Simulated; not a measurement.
Reaction (substitution at a C–C bond): `CC([SiH3])C=N` + `[CH3][In]([OH])[F]` → `C[O][In]([CH3])[F]` + `N=CC[SiH3]`

Isolated molecules relaxed with PBE0-D4/def2-TZVP; ΔE leaves out vibrations. CCSD(T)/CBS is the MP2 limit (def2-TZVPP, def2-QZVPP) plus CCSD(T) − MP2 in def2-TZVPP, frozen cores. DFT in def2-TZVPP. B3LYP here is the variant with VWN-RPA as its local correlation; programs differ in this. Elements past krypton have def2 core potentials. For In outer-core shells are correlated without core-valence functions, which leaves a few kJ/mol of doubt a bond. Each species was taken in one conformer, which may not be the lowest.

Q: Is it downhill or uphill in electronic energy at CCSD(T)/CBS, and by how much? (Estimate.)

A: The calculation gave: Uphill: ΔE = +50.9 kJ/mol.

Q: What do these levels give: PBE-D4, r2SCAN-D4, PBE0-D4, B3LYP-D4, B2PLYP, PBE, r2SCAN, SCS-MP2/def2-TZVPP, CCSD/def2-TZVPP, CCSD(T)/def2-TZVPP, HF/def2-QZVPP, SCS-MP2/def2-QZVPP? (Best estimate.)

A: the program gave: PBE-D4 45.8, r2SCAN-D4 45.4, PBE0-D4 47.9, B3LYP-D4 42.1, B2PLYP 43.5, PBE 42.7, r2SCAN 44.4, SCS-MP2/def2-TZVPP 50.0, CCSD/def2-TZVPP 47.6, CCSD(T)/def2-TZVPP 49.2, HF/def2-QZVPP 34.0, SCS-MP2/def2-QZVPP 51.1 kJ/mol.

Largest T1 diagnostic among the species: 0.016.

The D4 term adds +4.9 kJ/mol with B3LYP and +2.8 kJ/mol with PBE0; it sums over pairs of atoms, weighted by their polarisabilities, and B3LYP, whose exchange is more repulsive, gets the larger term. In def2-TZVPP, CCSD(T) changes the Hartree–Fock value by +15.0 kJ/mol (the triples alone add +1.6 kJ/mol) and MP2 changes it by +22.0 kJ/mol.

Wall times of runs on species here (8 to 14 atoms): PBE-D4/def2-TZVPP single point (4 runs), 2.5 to 3.5 s each; B3LYP-D4/def2-TZVPP single point (4 runs), 4.6 to 6 s each; PBE0-D4/def2-TZVP relaxation (4 runs), 24 to 54 s each; CCSD(T)/def2-TZVPP single point (4 runs), 2.5 to 5.6 min each. They ran on 2 to 4 threads of Arm Neoverse V1 or Arm Neoverse V2 (where recorded). Some hosts were shared with other jobs. The program was a development build.
